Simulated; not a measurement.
Cost and result for the atomization energy of CH4ClFSSn, SMILES `FC[S][SnH2][Cl]` (9 atoms, 8 bonds).

```xyz
9

F     0.941   -1.481   -1.178
C     1.405   -0.260   -0.752
S     0.214    1.066   -1.029
Sn   -1.463    0.387    0.536
Cl   -0.332    0.065    2.554
H     2.290    0.001   -1.336
H     1.656   -0.340    0.307
H    -2.160   -1.116    0.166
H    -2.551    1.677    0.733
```

Total charge 0; spin multiplicity 1. Correlated methods include outer-core shells of Sn, which these sets cover unevenly. Sn takes the def2 core potential. The structure was optimised at the PBE0-D4/def2-TZVP level. It is one conformer, not always the lowest. Program: an electronic-structure code. All runs use 4 threads of an Arm Neoverse N1 on a shared host. Times are those of one run each, without the atoms' runs, and a repeat can differ threefold. Electronic energies, without spin–orbit coupling; frozen cores. CCSD(T)/CBS adds CCSD(T) − MP2 in def2-TZVPP to the MP2 limit, and its time is that of the two runs behind it. T1 = 0.012. With those shells the extrapolation isn't a true limit. B3LYP takes the VWN-RPA correlation (the form of Gaussian; ORCA's B3LYP/G).

CCSD(T)/CBS is a level of theory with its own doubt, some kJ/mol a heavy atom from the limit and from the frozen cores, so smaller differences don't rank the functionals.

```json
{"level": "PBE-D4/def2-TZVPP (with forces)", "functions": "252", "wall time": "4.9 s"}
{"level": "PBE0-D4/def2-TZVPP", "functions": "252", "wall time": "7 s"}
{"level": "B3LYP-D4/def2-TZVPP (with forces)", "functions": "252", "wall time": "11 s"}
{"level": "r2SCAN-D4/def2-TZVPP (with forces)", "functions": "252", "wall time": "11 s"}
{"level": "B2PLYP/def2-TZVPP", "functions": "252", "wall time": "12 s"}
{"level": "ωB97X-V/def2-TZVPP", "functions": "252", "wall time": "16 s"}
{"level": "ωB97M-V/def2-TZVPP (with forces)", "functions": "252", "wall time": "23 s"}
{"level": "MP2/def2-QZVPP", "functions": "456", "wall time": "37 s"}
{"level": "CCSD(T)/def2-TZVPP", "functions": "252", "wall time": "8 min"}
{"level": "CCSD(T)/CBS(def2)", "functions": "–", "wall time": "8.6 min"}
```

Question: What atomization energy does each give, and how far from CCSD(T)/CBS? (An estimate is asked.)

Answer: Computed: 
```tsv
level	atomization (kcal/mol)	difference from CCSD(T)/CBS	per bond
PBE-D4/def2-TZVPP (with forces)	672.4	9.5	1.2
PBE0-D4/def2-TZVPP	658.5	-4.4	-0.5
B3LYP-D4/def2-TZVPP (with forces)	653.0	-9.9	-1.2
r2SCAN-D4/def2-TZVPP (with forces)	661.7	-1.2	-0.1
B2PLYP/def2-TZVPP	644.7	-18.2	-2.3
ωB97X-V/def2-TZVPP	665.0	2.1	0.3
ωB97M-V/def2-TZVPP (with forces)	661.4	-1.5	-0.2
MP2/def2-QZVPP	662.8	-0.1	0.0
CCSD(T)/def2-TZVPP	639.9	-23.0	-2.9
CCSD(T)/CBS(def2)	662.9	0.0	0.0
```

In def2-TZVPP, CCSD(T) changes the Hartree–Fock value by +181.2 kcal/mol (the triples alone add +13.1 kcal/mol) and MP2 changes it by +190.5 kcal/mol; breaking electron pairs costs correlation energy, which Hartree–Fock lacks. The D4 term adds +9.7 kcal/mol with B3LYP and +5.1 kcal/mol with PBE0; it sums over pairs of atoms, weighted by their polarisabilities, and B3LYP, whose exchange is more repulsive, gets the larger term. From PBE to PBE0 (25 % exact exchange), in def2-TZVPP and without D4, the atomization energy moves by −13.0 kcal/mol: exact exchange takes away binding that semilocal exchange gives to molecules.

Spin–orbit coupling would lower the free Sn atoms strongly, and the atomization energy with them, by more than many differences here. For some Ge, Se and Sn compounds the MP2-based and the directly extrapolated limit differ by 10 to 25 kJ/mol.
